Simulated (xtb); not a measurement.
The xtb input for a single point on the 2-methoxyphenyl cation (anisole less one ortho hydride), set as a closed-shell singlet. The geometry is held fixed and isn't relaxed for this state and level, and the triplet isn't compared here:
```
$ xtb mol.xyz --gfn 0 --chrg 1 --uhf 0 --json

# file mol.xyz
15

C     -2.77305369    -0.08930861     0.15777734
O     -1.73653823     0.61850538    -0.47369518
C     -0.45150274     0.26462858    -0.21128690
C      0.56983971     0.95387277    -0.82654777
C      1.89273125     0.71169442    -0.66007478
C      2.26777463    -0.32046935     0.20500191
C      1.28276819    -1.04249024     0.84701157
C     -0.06077755    -0.76540013     0.65151389
H     -3.69720812     0.36304611    -0.19889193
H     -2.72260331     0.00669117     1.24778244
H     -2.76288540    -1.15013472    -0.11501725
H      2.64320398     1.29210740    -1.17494675
H      3.31299291    -0.54068682     0.36104075
H      1.55711830    -1.84343879     1.51879527
H     -0.80499138    -1.35079208     1.17042731
```

**Question.** Give the total energy at the level GFN0-xTB (xtb).

**Answer.** -20.1055 Eh

**Question.** Give the partial charges in atom order at the level GFN0-xTB.

**Answer.** C1 -0.15, O2 -0.24, C3 0.30, C4 0.01, C5 -0.02, C6 -0.06, C7 -0.03, C8 -0.16, H9 0.23, H10 0.17, H11 0.17, H12 0.20, H13 0.20, H14 0.19, H15 0.17

**Question.** What is the computed HOMO-LUMO gap (GFN0-xTB)?

**Answer.** 0.63 eV
